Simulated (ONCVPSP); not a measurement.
# PBE ONCV dataset for silicon, scalar-relativistic all-electron reference.

| Property | Result |
| --- | --- |
| Element | Si |
| Generator | ONCVPSP 4.0.1 |
| Type | optimised norm-conserving Vanderbilt (ONCV) |
| Functional | PBE |
| Relativity | scalar-relativistic |
| Frozen core | [Ne] |
| Valence charge | 4 |
| Reference configuration | 3s2 3p1 (charge +1) |
| Partial waves | 3s: rc 1.70 bohr, ncon 5, nbas 9, qcut 3.2 1/bohr, 3 projectors, debl 2.3 Ha; 3p: rc 2.25 bohr, ncon 4, nbas 8, qcut 3.6 1/bohr, 2 projectors, debl 1.7 Ha |
| Local potential | polynomial inside 1.10 bohr (lpopt 5, dvloc0 2 Ha) |
| Core correction | polynomial model core, fcfact 0.4 |

(1) Estimate the cutoffs (Ha) at which the residual kinetic energy of the hardest occupied pseudo-wave falls to 1 and 0.1 mHa per electron.

(2) Does the potential have ghost states?

(3) Which valence shell sets the plane-wave cutoff?

(4) Tests: 3s2 3p2; 3s2 3p0; 3s1 3p0; 3s0 3p4. Which has the largest error in its energy relative to the reference configuration, and how large is it?

Answers

(1) 16 Ha and 62 Ha.

(2) Ghosts flagged at negative energy: s at -1895.0 eV; GHOST(+) flagged for s at 192.6 eV. A true bound ghost makes a file unfit for plane-wave use.

(3) 3s: 16 Ha for 1 mHa per electron, against 3 Ha for 3p.

(4) 3s1 3p0, with +28 meV (all-electron minus pseudo) on +49.96 eV.

Run time: the ONCVPSP run behind this took 2.7 s on one thread (processor not recorded).
